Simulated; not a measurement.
Results of a calculation; reference values are marked as such.
Fl, 114 electrons, occupied as [Rn] 5f13.5 6d9.5 7s1 7p4 (fractional occupations, a model configuration). Code: a radial shooting solver on a logarithmic mesh with Libxc functionals. Model: scalar-relativistic Kohn-Sham, PBE, spin-polarised, spherical densities, point nucleus; open shells are filled with parallel spins first (spin-orbit coupling, left out, can overturn this in heavy ions).

Local quantities along the radius. ELF = 1/(1 + alpha^2) is the electron localisation function; alpha = (tau - tau_W)/tau_unif compares the Pauli kinetic energy density with that of the uniform gas (summed over spins); -r V(r) is the screened charge that the Kohn-Sham potential of spin up presents (atomic units); 4 pi r^2 rho is in e/bohr. tau is taken from the large components.

r (bohr)    ELF    alpha  -r V(r)  4 pi r^2 rho
0.00115   1.000  0.01926    112.9         90.89
0.001596  0.999  0.02792    112.5         117.2
0.002198  0.998  0.04294    111.9         144.1
0.003027  0.995  0.07210    111.2         168.0
0.004168  0.982   0.1352    110.1         182.3
0.00574   0.924   0.2863    108.8         181.2
0.007905  0.702   0.6519    107.1         165.8
0.01097   0.382    1.272    104.8         150.6
0.01511   0.367    1.314    101.9         161.7
0.02081   0.623   0.7783    98.29         205.5
0.02866   0.759   0.5638    93.78         240.5
0.03947   0.590   0.8328    88.24         218.5
0.05436   0.347    1.372    81.60         189.7
0.07546   0.600   0.8173    73.75         228.1
0.1039    0.649   0.7357    65.04         224.3
0.1431    0.341    1.389    55.54         165.6
0.1971    0.631   0.7649    45.84         187.0
0.2714    0.598   0.8197    36.35         139.9
0.3737    0.315    1.475    27.58         77.94
0.5147    0.648   0.7368    19.81         78.37
0.7145    0.473    1.056    13.10         47.58
0.9839    0.499    1.001    8.345         27.11
1.355     0.548   0.9085    5.079         15.12
1.866     0.401    1.222    3.019         6.632
2.57      0.434    1.143    1.840         2.962
3.539     0.543   0.9175    1.158         1.282
4.912     0.365    1.320   0.6813        0.3475
6.765     0.064    3.838   0.4660       0.04848
9.316     0.002    22.17   0.2215      0.002654

On this mesh the ELF has minima near r = 0.013, 0.054, 0.14, 0.37, 0.84, 2.2 bohr, which separate the shells, and maxima near 0.029 (0.76), 0.089 (0.69), 0.23 (0.70), 0.51 (0.65), 1.2 (0.57), 3.5 (0.54).

Cost: the calculation behind this needed 0.56 s of wall time on one thread (processor not recorded).
